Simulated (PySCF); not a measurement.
H6B3N3, charge +1, doublet, geometry from GFN2-xTB (a state made from the parent by changing its charge; the spin is typed, not shown lowest). Base run: PBE0/6-31G run with PySCF.

The PySCF input:
```python
from pyscf import gto, scf, dft

mol = gto.Mole()
mol.atom = '''
    B     0.981063   -1.059920   -0.049900
    N     1.374944    0.290614    0.182281
    B     0.392448    1.284447    0.309574
    N    -0.965065    1.036226    0.055116
    B    -1.402100   -0.300558   -0.179410
    N    -0.387553   -1.270967   -0.320619
    H     1.789192   -1.906455   -0.030507
    H     2.355202    0.487961    0.327132
    H     0.700487    2.328946    0.765496
    H    -1.660249    1.767430    0.108917
    H    -2.547681   -0.524569   -0.266189
    H    -0.650292   -2.164271   -0.723612
'''
mol.basis = '6-31g'
mol.charge = 1
mol.spin = 1
mol.verbose = 4
mol.build()

mf = dft.UKS(mol)
mf.xc = 'pbe0'
mf.kernel()
```

Each row names what was changed in the base input (with any setting that the change needs).

| change | ΔE vs base (eV) | <S^2> | SCF cycles | outcome |
|---|---|---|---|---|
| base | 0.00 | 0.764 | 12 | converged |
| charge = 2; multiplicity = 1 | 16.98 | 0.000 | 12 | converged |
| reference = restricted open-shell | 0.06 | 0.750 | 14 | converged |
| charge = 3; multiplicity = 2 | 39.27 | 1.156 | 21 | converged |
| charge = 0; multiplicity = 1 | -9.81 | 0.000 | 8 | converged |
| charge = 1; multiplicity = 6 | 13.25 | 8.761 | 23 | converged |
| charge = 1; multiplicity = 4 | 6.34 | 3.772 | 13 | converged |
| charge = 1; multiplicity = 4; reference = restricted open-shell | 6.47 | 3.750 | 15 | converged |
| charge = 3; multiplicity = 2; reference = restricted open-shell | - | - | 20 | not converged |
| charge = 2; multiplicity = 3 | 15.96 | 2.024 | 13 | converged |

Open shells are given as the SCF converged; they aren't shown to be the lowest states, and a large step between rows can be another state.

All states are at the same geometry, so the differences are vertical. Another spin state of an ion may lie lower. Anions depend strongly on diffuse functions, and one that lies above the neutral species isn't bound at this level. A row whose <S^2> is well above S(S+1) is a mixture of spin states.
